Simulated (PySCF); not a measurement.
Screening by computed properties: pick the candidate that meets the target.

Species are written as SMILES; each is one conformer at its optimised geometry, gas phase, non-relativistic unless stated. Electronic properties by PySCF.

Dipoles, sizes and rotational constants follow the conformer. The torsions of the flexible species, by atom-mapped SMILES:
- `[CH:1]#[C:2][C:3](=[O:4])[C:5]([F:6])=[C:7]([F:8])[F:9]`: C2–C3–C5–F6 0°
- `[CH3:1][C@H:2]([F:3])[O:4][CH2:5][CH:6]([F:7])[F:8]`: C1–C2–O4–C5 -162°, C2–O4–C5–C6 -66°, O4–C5–C6–F7 94°
- `[CH:1]#[C:2][CH2:3][C@@H:4]([CH2:5][F:6])[O:7][CH3:8]`: C2–C3–C4–C5 67°, C3–C4–C5–F6 -156°, C3–C4–O7–C8 168°
- `[NH2:1][C:2](=[O:3])[C:4]#[C:5][CH2:6][F:7]`: H–N1–C2–O3 180°, H–N1–C2–O3 0°
- `[F:1][CH2:2][c:3]1[cH:4][n:5][o:6][cH:7]1`: F1–C2–C3–C4 -89°

The conformers of `[H]/N=C\[C@]12CC[C@H](C1)C2` and `FC[C@@H]1CC[C@@H]2O[C@H]12` aren't listed.

(1) Wanted: lowest singlet excitation above 7 eV (TDDFT PBE0/def2-SVPD) and lowest triplet excitation (Tamm–Dancoff) above 7.7 eV (TDA PBE0/def2-SVPD), at GFN2-xTB geometries. Which candidate meets both?
A. `C#CC[C@@H](CF)OC`
B. `[H]/N=C\[C@]12CC[C@H](C1)C2`
C. `C#CC(=O)C(F)=C(F)F`
D. `[C@H]12[C@H](CC[C@H]1CF)O2`
E. `NC(=O)C#CCF`
F. `C[C@H](F)OCC(F)F`

(2) Wanted: static isotropic polarisability above 70 au (PBE0/def2-SVPD) and electronic spatial extent ⟨r²⟩ about the centre of nuclear charge above 1100 bohr² (PBE0/def2-SVPD), at GFN2-xTB geometries. Which candidate meets both?
A. `O(C)[C@@H](CC#C)CF`
B. `C[C@H](F)OCC(F)F`
C. `FS(F)(F)F`
D. `C(C(=C(F)F)F)(C#C)=O`
E. `NC(=O)C#CCF`
F. `n1cc(co1)CF`

(3) Wanted: HOMO energy below -8.6 eV (PBE0/def2-SVPD) and HOMO–LUMO gap below 8.4 eV (PBE0/def2-SVPD), at GFN2-xTB geometries. Which candidate meets both?
A. `F[C@@H](C)OCC(F)F`
B. `C#CC(=O)C(F)=C(F)F`
C. `C(C#CC(N)=O)F`
D. `FC[C@@H]1CC[C@@H]2O[C@H]12`
E. `[H]/N=C\[C@]12CC[C@H](C1)C2`
F. `FS(F)(F)F`
G. `C(#C)C[C@@H](CF)OC`

## Answers

(1) F. Computed values:
```csv
species,lowest singlet excitation,lowest triplet excitation (Tamm–Dancoff)
C#CC(=O)C(F)=C(F)F,3.72 eV,3.16 eV
NC(=O)C#CCF,4.98 eV,4.52 eV
[H]/N=C\[C@]12CC[C@H](C1)C2,5.16 eV,4.31 eV
C#CC[C@@H](CF)OC,6.75 eV,5.46 eV
[C@H]12[C@H](CC[C@H]1CF)O2,7.46 eV,7.31 eV
C[C@H](F)OCC(F)F,8.33 eV,8.09 eV
```

(2) A. Computed values:
```
             species  static isotropic polarisability  electronic spatial extent ⟨r²⟩ about the centre of nuclear charge
           FS(F)(F)F                          30.1 au                                                          401 bohr²
         n1cc(co1)CF                          54.3 au                                                          713 bohr²
    C[C@H](F)OCC(F)F                          57.3 au                                                         1127 bohr²
         NC(=O)C#CCF                          62.0 au                                                         1081 bohr²
C(C(=C(F)F)F)(C#C)=O                          66.2 au                                                         1187 bohr²
  O(C)[C@@H](CC#C)CF                          75.9 au                                                         1169 bohr²
```

(3) F. Computed values:
```csv
species,HOMO energy,HOMO–LUMO gap
FS(F)(F)F,-10.31 eV,7.33 eV
F[C@@H](C)OCC(F)F,-8.86 eV,9.58 eV
C#CC(=O)C(F)=C(F)F,-8.26 eV,5.44 eV
C(C#CC(N)=O)F,-8.03 eV,6.95 eV
FC[C@@H]1CC[C@@H]2O[C@H]12,-7.82 eV,8.53 eV
C(#C)C[C@@H](CF)OC,-7.64 eV,8.36 eV
[H]/N=C\[C@]12CC[C@H](C1)C2,-7.22 eV,7.16 eV
```

Time and hardware: 8 timed runs behind this (TDDFT PBE0/def2-SVPD; inputs of 5 to 19 atoms) took 8.5 to 64 s of wall time each (median 29 s), on one thread of various AMD EPYC, Arm Neoverse and Intel Xeon processors (where recorded). Some hosts were shared with other jobs, which can slow a run.
